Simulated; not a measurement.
The numbers below are computed, except where a source is named.
Species: V. Configuration: [Ar] 3d3 4s2 (the NIST ground configuration).

Level of theory: scalar-relativistic Kohn-Sham, PBE, spin-unpolarised, spherical densities, finite nucleus; Fermi nuclear charge, rms radius 3.6002 fm (a radial shooting solver on a logarithmic mesh with Libxc functionals).

Energy parts (Ry):
total: -1898.00603
kinetic: 1915.58366
electron-nucleus: -4517.42136
Hartree: 794.05333
exchange-correlation: -90.22166

Orbitals (lengths in bohr, moments of r in powers of bohr; r(90%) holds 90 % of the orbital's charge):
orbital  occ.  eigenvalue (Ry)  r(90%)     <r^2>   <1/r>      <r>
1s          2        -394.2943   0.119  0.005937   22.84  0.06644
2s          2        -44.29308   0.479    0.1123   4.799   0.3082
2p          6        -36.98147   0.450   0.09256   4.701   0.2741
3s          2         -5.16219    1.42     1.038   1.485   0.9484
3p          6         -3.23698    1.57     1.219   1.351    1.017
3d          3         -0.37959    2.58     2.855  0.9576    1.449
4s          2         -0.34561    5.08     12.99  0.3878    3.350

The highest occupied level is 4s at -4.702 eV. The density falls to 0.001 e/bohr^3 at r = 4.73 bohr.

Time and hardware: the calculation behind this took 0.12 s on one thread (processor not recorded).
